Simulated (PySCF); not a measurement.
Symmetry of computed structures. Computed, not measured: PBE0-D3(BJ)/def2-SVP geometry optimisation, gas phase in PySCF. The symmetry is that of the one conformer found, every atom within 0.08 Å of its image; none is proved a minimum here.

Question: Point group, rotor type and polarity of `[CH2:1]1[CH2:2][CH2:3][AlH:4][CH2:5]1` with C5–C1–C2–C3 52°, C1–C2–C3–Al4 -36°, C2–C3–Al4–C5 13°, C3–Al4–C5–C1 13°?

Answer: C2; asymmetric top; symmetry number 2; 2 operations, which sort the 14 atoms into 8 sets; this conformer is chiral (no improper operation); dipole 0.15 D, along a, the twofold axis; A, B, C = 5322, 4295, 2601 MHz.

Question: What symmetry has `[BH2:1][SbH2:2]` with H–B1–Sb2–H -46° and 142°?

Answer: Cs; near-prolate asymmetric top; symmetry number 1; 2 operations, which sort the 6 atoms into 4 sets; dipole 0.13 D, in the ac plane, which is the mirror.

Question: `[CH3:1][P:2]([c:3]1[cH:4][cH:5][cH:6][o:7]1)[c:8]1[cH:9][cH:10][cH:11][o:12]1` with C1–P2–C3–C4 -138°, C1–P2–C8–C9 -108°: symmetry, top, dipole?

Answer: C1; asymmetric top; symmetry number 1; this conformer is chiral (no improper operation); dipole 1.67 D; A, B, C = 1620, 565.0, 482.7 MHz.

Question: Point group, rotor type and polarity of `[CH:1]1=[CH:2][C:3]1=[CH:4][c:5]1[cH:6][cH:7][cH:8][cH:9][cH:10]1` with C3–C4–C5–C6 180°?

Answer: Cs; near-prolate asymmetric top; symmetry number 1; 2 operations, which sort the 18 atoms into 18 sets; dipole 3.18 D, in the ab plane, which is the mirror; A, B, C = 4185, 766.1, 647.6 MHz.

Question: Point group, rotor type and polarity of `[CH2:1]=[CH:2][C:3]([SiH3:4])([SiH3:5])[SiH3:6]`?

Answer: Cs; asymmetric top; symmetry number 1; 2 operations, which sort the 18 atoms into 13 sets; dipole 0.50 D, in the ac plane, which is the mirror; heavy atoms equivalent by symmetry: Si4/Si6.

Question: Point group, rotor type and polarity of VSCl3, `[S]=[V]([Cl])([Cl])[Cl]`?

Answer: C3v; oblate symmetric top; symmetry number 3; 6 operations, which sort the 5 atoms into 3 sets; dipole 0.40 D, along the axis.

Question: Point group, rotor type and polarity of `[CH:1]#[C:2][c:3]1[cH:4][cH:5][cH:6][cH:7][c:8]1[CH:9]=[CH2:10]` with C7–C8–C9–C10 12°?

Answer: C1; asymmetric top; symmetry number 1; this conformer is chiral (no improper operation); dipole 0.53 D; A, B, C = 1632, 1458, 771.2 MHz.

Question: What symmetry has `[BH2:1][C@H:2]1[C@H:3]2[CH2:4][C@@H:5]12` with H–B1–C2–C3 147° and -34°?

Answer: Cs; asymmetric top; symmetry number 1; 2 operations, which sort the 12 atoms into 10 sets; dipole 1.65 D, in the ab plane, which is the mirror; A, B, C = 10839, 4835, 4304 MHz.

Time and hardware: 8 timed runs behind this (PBE0-D3(BJ)/def2-SVP geometry optimisation; inputs of 5 to 21 atoms) took 6.8 s to 6.9 min of wall time each (median 46 s), on one thread of Arm Neoverse V1 (where recorded). Some hosts were shared, so the times are rough.
